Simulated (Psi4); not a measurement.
Here is a job for Psi4.
```
memory 2 GB

molecule {
-1 1
  N    -0.01597523   -0.02962172    1.38373483
  C     0.01557545   -0.06582818   -1.36989980
  C    -0.00521036    1.10543325    0.69612625
  C    -0.01054599   -1.15662589    0.66382466
  C     0.00511221   -1.33380566   -0.73772362
  C     0.01077742    1.14303371   -0.68694833
  H     0.02830252   -0.02508551   -2.46852276
  H    -0.00972220    2.02524692    1.29071120
  H    -0.02017221   -2.05150868    1.30507188
  H     0.01916619    2.10545597   -1.20567905
}

set basis sto-3g

energy('mp2')
print_variables()
```

**Question.** Predict the MP2 correlation energy from MP2/STO-3G (Psi4 1.11).

**Answer.** -0.3346 Eh

**Question.** Predict the number of basis functions from MP2/STO-3G.

**Answer.** 34

**Question.** Give the total energy at the level MP2/STO-3G.

**Answer.** -243.1776 Eh

**Question.** What nuclear repulsion energy does MP2/STO-3G give?

**Answer.** 196.5517 Eh

A gas-phase anion may not be bound at this level; its values then depend on the basis.
